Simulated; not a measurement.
Results of a calculation; reference values are marked as such.
All-electron atom: Tb I in [Xe] 4f8 6s2 6p1 (not the ground configuration).

Level of theory: scalar-relativistic Kohn-Sham, r2SCAN, spin-polarised, spherical densities, finite nucleus; open shells are filled with parallel spins first (spin-orbit coupling, left out, can overturn this in heavy ions); meta-GGA in the generalised Kohn-Sham scheme; Fermi nuclear charge, rms radius 5.06 fm (a radial shooting solver on a logarithmic mesh with Libxc functionals).

Energy parts (eV):
total: -318627.65
kinetic: 342910.41
electron-nucleus: -778062.52
Hartree: 123496.67
exchange-correlation: -6972.21

Orbitals (lengths in bohr, moments of r in powers of bohr; r(90%) holds 90 % of the orbital's charge):
orbital  occ.  eigenvalue (eV)  r(90%)
1s up       1        -51938.30  0.0389
1s down     1        -51938.28  0.0389
2s up       1        -8639.817   0.142
2s down     1        -8639.822   0.142
2p up       3        -7674.986   0.132
2p down     3        -7674.972   0.132
3s up       1        -1934.040   0.351
3s down     1        -1931.004   0.350
3p up       3        -1634.950   0.356
3p down     3        -1631.911   0.356
3d up       5        -1244.808   0.337
3d down     5        -1242.453   0.337
4s up       1        -398.2278   0.777
4s down     1        -391.2346   0.777
4p up       3        -299.1542   0.832
4p down     3        -292.1557   0.832
4d up       5        -162.5912   0.933
4d down     5        -155.5691   0.935
4f up       7         -14.5320    1.39
4f down     1          -8.2155    1.52
5s up       1         -57.3524    1.86
5s down     1         -54.1479    1.91
5p up       3         -32.8221    2.19
5p down     3         -30.6266    2.25
6s up       1          -5.9334    5.57
6s down     1          -5.0586    5.53
6p up       1          -2.5280    7.15
6p down     0          -1.5690    6.95

The highest occupied level is 6p up at -2.528 eV. The density falls to 0.001 e/bohr^3 at r = 5.54 bohr. Summed over all electrons, <r^2> = 94.51 bohr^2, which gives a Langevin (diamagnetic) susceptibility term of -74.9 x 10^-6 cm^3/mol.

Time and hardware: the calculation behind this took 0.26 s on one thread (processor not recorded).
